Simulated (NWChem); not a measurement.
System: C$_{2}$H$_{3}$NO$_{2}$Si; SMILES O=C[Si@H]1N=CO1

```xyz
9

O      0.0489     2.6746     0.0344
C     -0.0869     1.5873     0.5356
Si     0.0499    -0.0091    -0.5242
N      1.1531    -1.2450     0.1113
C      0.0629    -1.8643     0.3923
O     -1.0865    -1.2288     0.0191
H     -0.2747     1.4784     1.6388
H      0.0000     0.2961    -1.9737
H     -0.0507    -2.8353     0.9008
```
Atoms are numbered in this order, from 1.

Results from NWChem. Medium grid unless said otherwise, to which SCAN and Minnesota functionals are sensitive. All runs use the structure optimised with PBE0/def2-SVP. B3LYP is NWChem's, with the RPA form of VWN correlation.

Problem. Order these by “dipole (D)”, lowest first: PW6B95/def2-SVP; PBE/def2-SVP; Hartree-Fock/def2-SVP.

Solution. PBE/def2-SVP (1.22), PW6B95/def2-SVP (1.31), Hartree-Fock/def2-SVP (1.82)
